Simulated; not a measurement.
Results of a calculation; reference values are marked as such.
All-electron atom: the dubnium ion Db4+ in [Xe] 4f14 5d10 5f14 6s1 6p6 6d2 (not the ground configuration).

Level of theory: non-relativistic Kohn-Sham, BLYP, spin-polarised, spherical densities, point nucleus; open shells are filled with parallel spins first (spin-orbit coupling, left out, can overturn this in heavy ions); relativity is left out, which matters for an element this heavy (a radial shooting solver on a logarithmic mesh with Libxc functionals).

Energy parts (eV):
total: -955852.99
kinetic: 955715.64
electron-nucleus: -2263739.55
Hartree: 366896.68
exchange-correlation: -14725.77

Orbitals (lengths in bohr, moments of r in powers of bohr):
orbital  occ.  eigenvalue (eV)   <1/r>
1s up       1        -132237.7   104.4
1s down     1        -132237.6   104.4
2s up       1        -23590.45   24.91
2s down     1        -23590.34   24.91
2p up       3        -22927.73   24.96
2p down     3        -22927.63   24.96
3s up       1        -6236.352   9.925
3s down     1        -6236.294   9.925
3p up       3        -5902.181   9.898
3p down     3        -5902.123   9.898
3d up       5        -5277.256   9.867
3d down     5        -5277.180   9.866
4s up       1        -1713.540   4.615
4s down     1        -1713.435   4.616
4p up       3        -1551.929   4.548
4p down     3        -1551.819   4.548
4d up       5        -1248.542   4.417
4d down     5        -1248.422   4.417
4f up       7        -822.3912   4.225
4f down     7        -822.2817   4.225
5s up       1        -418.0282   2.231
5s down     1        -417.8049   2.231
5p up       3        -350.0531   2.145
5p down     3        -349.8230   2.145
5d up       5        -228.0018   1.954
5d down     5        -227.7247   1.955
6s up       1         -93.0551  0.9614
6s down     0         -91.2333  0.9657
5f up       7         -78.3303   1.546
5f down     7         -77.7418   1.553
6p up       3         -72.7159  0.8706
6p down     3         -70.7834  0.8730
6d up       2         -41.8536  0.6704
6d down     0         -40.0154  0.6628
7s up       0         -32.6256  0.4383
7s down     0         -31.9283  0.4290
7p up       0         -26.8931  0.3924
6f up       0         -18.1252  0.3659

The highest occupied level is 6d up at -41.854 eV. The configuration is held as typed, so some empty levels lie below it. The electron density at the nucleus is 8.391e+05 e/bohr^3. Spin moment in Bohr magnetons: 3. Virial ratio -V/T = 2.00014. The density falls to 0.001 e/bohr^3 at r = 3.39 bohr. The spin density at the nucleus is 151.4 e/bohr^3 (1s 0.2, 2s 0.0, 3s 0.0, 4s 0.0, 5s 0.2, 6s 150.9).

Time and hardware: the run behind this needed 5.5 s of wall time on one thread (processor not recorded).
